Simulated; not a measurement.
PBE against CCSD(T) for GaH2, multiplicity 2. Each level is taken at its own relaxed geometries (where no basis is named, def2-TZVP; correlated levels with the program's default frozen cores; DFT functionals carry a dispersion term only where D3 is named).

The structure compared is the lowest at CCSD(T) among those that both levels reach and that pass the checks made (modes over 15 cm⁻¹, clear bonding, no singlet with degenerate open orbitals and, where defined, T1 under 0.022 for singlets or 0.03 for open shells and <S²> within 0.1 of the pure value). Its geometry at CCSD(T):

```xyz
3

Ga     0.0000     0.0000    -0.5237
H      1.3787     0.0000     0.2619
H     -1.3787     0.0000     0.2619
```
Charge 0, spin multiplicity 2.

| quantity | HF | LDA/6-31G* | PBE | MP2 | CCSD(T) |
|---|---|---|---|---|---|
| mean Ga–H bond (Å) | 1.592 | 1.604 | (withheld) | 1.573 | 1.587 |
| highest mode (cm⁻¹) | 1942 | 1798 | (withheld) | 1972 | 1905 |
| harmonic zero-point energy (kcal/mol) | 6.64 | 6.02 | (withheld) | 6.67 | 6.43 |

Estimate the withheld PBE values from the levels shown.


- mean Ga–H bond (Å), PBE: 1.608
- highest mode (cm⁻¹), PBE: 1797
- harmonic zero-point energy (kcal/mol), PBE: 6.04

PBE − CCSD(T): mean Ga–H bond (Å) +0.022; highest mode (cm⁻¹) -108; harmonic zero-point energy (kcal/mol) -0.39.

The ab initio and DFT runs are unrestricted. Only some starts were tried; other isomers or loose complexes may lie lower. Modes are matched by rank, not by symmetry. 

CCSD(T) is a level with limits of its own, so these are differences from it and not errors. Atoms up to krypton are treated without relativity. Differences are taken before rounding.
Like structures have the same bonds, angles within 12° and torsions within 30°; open shells and d-metal species must also agree within 0.045 Å and 12 % in the top mode, and such a diatomic may not be both longer by over 0.015 Å and stiffer by over 3 % at one level, to screen out the grossest mismatches of electronic state.
Bonds are judged by distance (1.2 times the sum of covalent radii, 1.32 for bridging hydrogen, 1.5 where pieces are held stiffly; atoms across a flat four-ring of two O, N, S or halogen bridges, and doubly bridged s-block atoms, are not joined).
